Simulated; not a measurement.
`C[Se]BCl` + H₂ → `B[Se]C` + HCl at 700 K and 1 bar (hydrogenolysis of a B–Cl bond).

Calculated with an electronic-structure code (gas phase, PBE0-D4/def2-TZVP geometries, no zero-point term in ΔE). CCSD(T)/CBS is the MP2 limit (def2-TZVPP, def2-QZVPP) plus CCSD(T) − MP2 in def2-TZVPP, frozen cores. This one scheme is used for every species. For Se outer-core shells are correlated without core-valence functions, which leaves a few kJ/mol of doubt a bond. Scalar relativity is left out up to krypton. Each species was taken in one conformer, which may not be the lowest.

```
   species  CCSD(T)/CBS energy (Eh)  H − E (kJ/mol)  S (J/(mol·K))
`C[Se]BCl`              -2925.79549           198.3          427.7
        H₂                 -1.17544            46.8          155.3
  `B[Se]C`              -2466.56684           209.3          383.6
       HCl               -460.38127            38.4          211.8
```

H − E and S are ideal-gas, rigid-rotor, harmonic terms from PBE0-D4/def2-TZVP, for one conformer and one mirror image of each species. For small species the MP2-based limit differs from directly extrapolated CCSD(T) by up to some mEh (0.8 for H₂); such offsets cancel only in part. 1 Eh = 2625.50 kJ/mol, R = 8.31446 J/(mol·K).

Question: By hand: ΔE, ΔH, ΔS and ΔG.

Answer: ΔE = (-2466.56684) + (-460.38127) − (-2925.79549) − (-1.17544) = 0.02282 Eh = 59.9 kJ/mol. Δ(H − E) = 209.3 + 38.4 − 198.3 − 46.8 = 2.6, so ΔH = 62.5 kJ/mol. ΔS = 383.6 + 211.8 − 427.7 − 155.3 = 12.4 J/(mol·K). ΔG = 62.5 − 700 × (12.4)/1000 = 53.8 kJ/mol.

Question: By hand: the equilibrium constant, and the temperature at which ΔG would vanish if ΔH and ΔS stayed fixed.

Answer: log₁₀ K = −ΔG/(RT ln 10) = -4.0. ΔG = 0 at ΔH/ΔS = 5040 K, far beyond where these terms or the molecules hold.

The number of gas molecules stays the same, so ΔS is small and ΔH decides. A doubt of 5 kJ/mol in ΔE shifts log₁₀ K by 0.4 here. Other conformers and mirror images would add mixing entropy, several J/(mol·K) or more a flexible species. These are equilibria of isolated gas molecules and say nothing of rates. Largest T1 diagnostic: 0.013 (customary marks: 0.02 for closed shells, 0.045 for open ones).

Wall times of runs on species here (2 to 8 atoms): CCSD(T)/def2-QZVPP single point (3 runs), 0.15 to 18 s each on 2 threads, plus one NVIDIA H100 GPU for one of the runs; PBE0-D4/def2-TZVPP single point (4 runs), 0.05 to 4 s each on 2 to 4 threads; CCSD(T)/def2-TZVPP single point (4 runs), 0.1 to 75 s each on 2 to 4 threads, plus one NVIDIA H100 GPU for one of the runs; MP2/def2-QZVPP single point, 14 s on 4 threads; PBE0-D4/def2-TZVP relaxation (4 runs), 0.15 to 76 s each on 2 to 4 threads; PBE0-D4/def2-TZVP vibrational analysis (4 runs), 0.15 s to 3.3 min each on 2 to 4 threads. The processor was Arm Neoverse V1 (where recorded). Some hosts and some GPUs were shared, and the program was a development build.
